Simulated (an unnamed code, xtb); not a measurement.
# CH6N2Se: which of two isomers lies lower

Structure I: `NCN[SeH]`, a singlet. Structure II: `NC[Se]N`, a singlet. Both are isolated molecules in the gas phase, relaxed with r2SCAN-D4/def2-SVP, each in the lowest conformer that the search found.

Quicker runs give these differences E(II) − E(I): GFN2-xTB +2.2 kcal/mol; HF/STO-3G +0.9 kcal/mol (at GFN2-xTB geometries); r2SCAN-D4/def2-SVP//GFN2-xTB −3.3 kcal/mol.

**Question.** Estimate which is lower in electronic energy at CCSD(T)/def2-SVP + ΔMP2/def2-TZVPP, and by roughly how much.

**Answer.** Not settled: CCSD(T)/def2-SVP + ΔMP2/def2-TZVPP gives E(II) − E(I) = −5.0 kcal/mol, but this leans on the basis-set step: CCSD(T) alone gives −0.2 kcal/mol.

Level by level:

```tsv
level	geometry	E(II) − E(I) (kcal/mol)	departure from the last row (kcal/mol)	job, with rough time for the two
GFN2-xTB	GFN2-xTB	+2.2	+7.3	optimisation
HF/STO-3G	GFN2-xTB	+0.9	+5.9	single point, 0.32 s
r2SCAN-D4/def2-SVP//GFN2-xTB	GFN2-xTB	−3.3	+1.7	single point, 3.5 s
r2SCAN-D4/def2-SVP	r2SCAN-D4/def2-SVP	−2.8	+2.2	optimisation, 55 s
HF/def2-SVP	r2SCAN-D4/def2-SVP	−0.2	+4.8	part of the CCSD(T) run
MP2/def2-SVP	r2SCAN-D4/def2-SVP	−0.9	+4.1	part of the CCSD(T) run
CCSD(T)/def2-SVP	r2SCAN-D4/def2-SVP	−0.2	+4.9	single point
CCSD(T)/def2-SVP + ΔMP2/def2-TZVPP	r2SCAN-D4/def2-SVP	−5.0		single point, 31 s
```

As drawn, II has 1 C–Se, 1 N–H in place of 1 C–N, 1 Se–H.

GFN2-xTB, HF/STO-3G put the two in the other order. HF/def2-SVP, CCSD(T)/def2-SVP find them nearly level. The largest departure from CCSD(T)/def2-SVP + ΔMP2/def2-TZVPP is that of GFN2-xTB, 7.3 kcal/mol. The last row adds to CCSD(T) the change of the MP2 difference between the two basis sets, here −4.9 kcal/mol, a large step that makes the value less sure.

With harmonic frequencies from r2SCAN-D4/def2-SVP (ideal gas, rigid rotor, one conformer each, 298.15 K, 1 atm): on the last row, ΔE + ΔZPE = −4.0 kcal/mol. A mode under 50 cm⁻¹ makes harmonic enthalpies and free energies unreliable, so none is given.

The correlated steps freeze 12 core orbitals; the filled d shell of Se is correlated, in a basis made for valence electrons. Run with the unnamed code, xtb 6.7.1; the last row on 2 threads of Arm Neoverse V2 on a shared host.
